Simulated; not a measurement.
Reactions of CH6ClNSi, SMILES `N[SiH2]CCl`.

Computed with an electronic-structure code on PBE0-D4/def2-TZVP structures; ΔE is electronic, products minus reactants. CBS: MP2 limit from def2 TZ/QZ plus the TZ coupled-cluster correction, frozen cores. This one scheme is used for every species, atoms too. DFT in def2-TZVPP. Open shells (•) are unrestricted, without spin–orbit coupling. Spin–orbit coupling would lower the free atoms: a little for C, Cl, Si. def2 core potentials past Kr. For In, Se outer-core shells are correlated without core-valence functions, so the limit isn't a true one: a few kJ/mol of doubt a bond, and 10 to 20 or more in all where bonds break to atoms. Scalar relativity is left out up to krypton. One conformer a species, not always the lowest. Close contacts that the SMILES don't draw, and that count in the energies: Cl···B 2.22 Å in `B[SiH2]CCl`; Cl···Al 2.55 Å in `C[O][AlH][CH2]Cl`; In···N 2.39 Å in `N[SiH2][NH][InH2]`.

```
                                                    reaction  r2SCAN-D4 (eV)  MP2/CBS(def2) (eV)  CCSD(T)/CBS(def2) (eV)
     `N[SiH2]CCl` + `C#CC=[Se]` → `N[SiH2]C=[Se]` + `C#CCCl`            0.33                0.22                    0.19
                   `N[SiH2]CCl` → C• + Cl• + 6 H• + N• + Si•           34.59               35.02                   34.72
                     `N[SiH2]CCl` + BH₃ → `B[SiH2]CCl` + NH₃            0.59                0.75                    0.70
                 `N[SiH2]CCl` + `C#C` → `C#C[SiH2]CCl` + NH₃            0.12                0.12                    0.14
`N[SiH2]CCl` + `C[O][AlH2]` → `C[O][AlH][CH2]Cl` + `N[SiH3]`           -0.08               -0.01                   -0.03
  `N[SiH2]CCl` + `[NH2][InH2]` → `N[SiH2][NH][InH2]` + `CCl`           -1.00               -1.11                   -1.08
                `N[SiH2]CCl` + H₂Se → `N[SiH2][SeH]` + `CCl`           -0.78               -0.81                   -0.76
                     `N[SiH2]CCl` + H₂S → `S[SiH2]CCl` + NH₃           -0.13               -0.13                   -0.11
                     `N[SiH2]CCl` + H₂S → `N[SiH2]S` + `CCl`           -0.72               -0.72                   -0.68
                 `N[SiH2]CCl` + CH₃NH₂ → `CN[SiH2]CCl` + NH₃           -0.03               -0.05                   -0.04
```

Largest T1 diagnostic: 0.016, for `[NH2][InH2]`.

Wall times of runs on species here (3 to 13 atoms): PBE0-D4/def2-TZVPP single point (22 runs), 0.25 to 5.5 s each; r2SCAN-D4/def2-TZVPP single point (22 runs), 0.45 to 9 s each; PBE0-D4/def2-TZVP relaxation (22 runs), 0.6 to 92 s each; CCSD(T)/def2-TZVPP single point (22 runs), 0.3 s to 13 min each; PBE0-D4/def2-TZVP vibrational analysis (18 runs), 2.9 s to 4.5 min each. They ran on 2 to 4 threads of various AMD EPYC, Arm Neoverse and Intel Xeon processors (where recorded). Some hosts were shared, so the times are rough. The program was a development build.
